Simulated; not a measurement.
Pu LXXX, 15 electrons, occupied as [Ne] 3s2 3p3. Method: scalar-relativistic Kohn-Sham, PBEsol, spin-polarised, spherical densities, finite nucleus; open shells are filled with parallel spins first (spin-orbit coupling, left out, can overturn this in heavy ions); Fermi nuclear charge, rms radius 5.8948 fm; computed with a radial shooting solver on a logarithmic mesh with Libxc functionals. Some entries of the table are withheld. Estimate them.

orbital,occ.,eigenvalue (hartree),<r> (bohr)
1s up,1,-4764.306,0.01322
1s down,1,-4763.709,0.01322
2s up,1,-1111.496,0.05500
2s down,1,-1111.049,0.05499
2p up,3,-964.6265,0.05134
2p down,3,-964.0216,0.05133
3s up,1,-446.0745,0.1343
3s down,1,-444.2487,0.1344
3p up,3,-403.8431,(1)
3p down,0,-402.0354,(2)
3d up,0,(3),(4)
3d down,0,(5),(6)
4s up,0,-236.0168,0.2520
4s down,0,-235.3120,0.2524

Answer. 
(1) 3p up <r> (bohr): 0.1360
(2) 3p down <r> (bohr): 0.1361
(3) 3d up eigenvalue (hartree): -375.7553
(4) 3d up <r> (bohr): 0.1213
(5) 3d down eigenvalue (hartree): -374.2273
(6) 3d down <r> (bohr): 0.1212

The calculation behind this took 0.16 s (wall time) on one thread (processor not recorded).
